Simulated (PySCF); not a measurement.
PySCF 2.14 calculation with geometry from GFN2-xTB and GIAO PBE0/pcSseg-1 shieldings; non-relativistic Hamiltonian, one computed conformer, averaged over atoms made equivalent by symmetry, fast rotation or ring inversion, gas phase.

Shifts are taken against calculated references (same method and geometry level): 1H and 13C vs TMS. Shifts are as computed. Against solution values, carbons near 30 ppm lie about +3 ppm off and those near 130 ppm about +5 ppm; carbons on Cl a further +6 ppm. Of 1309 compounds with measured shifts, 239 miss one by over three times the rms of a fit or turn the order of signals round; such compounds aren't used in these exercises. Carbons bonded to Cl come out too deshielded.

(1) Order these molecules by the shift of their most deshielded carbon, lowest δ first.
A. C=C1C[C@@H]1C1(Cl)C[SiH2]C1
B. CO[C@@H]1[C@H](F)CCC(=O)[C@H]1F
C. C=CC/C=N\[SiH2]N(C)[SiH3]
D. C=C1CO[SiH2]C(=C)O1

(2) Order these molecules by the shift of their most shielded carbon-bound hydrogen, lowest δ first.
A. C=CC/C=N\[SiH2]N(C)[SiH3]
B. C=C1C[C@@H]1C1(Cl)C[SiH2]C1
C. C=C1CO[SiH2]C(=C)O1
D. CO[C@@H]1[C@H](F)CCC(=O)[C@H]1F

(3) How many 13C and 1H signals does each give (equivalence by symmetry and fast rotation, but not about amide C–N or C=N bonds)? `C=CC/C=N\[SiH2]N(C)[SiH3]`, `C=C1C[C@@H]1C1(Cl)C[SiH2]C1`, `F[SiH2]C(F)(F)Cl`, `C=C1CO[SiH2]C(=C)O1`, `CO[C@@H]1[C@H](F)CCC(=O)[C@H]1F`

Results:

(1) A (140.8 ppm, fully substituted alkene carbon), D (163.2 ppm, alkene carbon bearing oxygen), C (181.5 ppm, C=N carbon), B (209.0 ppm, ketone carbonyl carbon).

(2) B (1.03 ppm, hydrogen on a three-membered-ring carbon), D (2.19 ppm, hydrogen on an sp3 CH2 in a ring), A (2.80 ppm, hydrogen on a methyl carbon bonded to N), C (4.47 ppm, hydrogen on an allylic sp3 CH2 bonded to O).

(3) C=CC/C=N\[SiH2]N(C)[SiH3]: 5 C, 8 H; C=C1C[C@@H]1C1(Cl)C[SiH2]C1: 7 C, 11 H; F[SiH2]C(F)(F)Cl: 1 C, 1 H; C=C1CO[SiH2]C(=C)O1: 5 C, 6 H; CO[C@@H]1[C@H](F)CCC(=O)[C@H]1F: 7 C, 8 H.

Cost: 5 timed runs behind this (PBE0/pcSseg-1 NMR shielding; inputs of 8 to 23 atoms) took 19 s to 2.1 min of wall time each (median 63 s), on one thread of Arm Neoverse N1 or Arm Neoverse V1. The hosts were shared with other jobs.
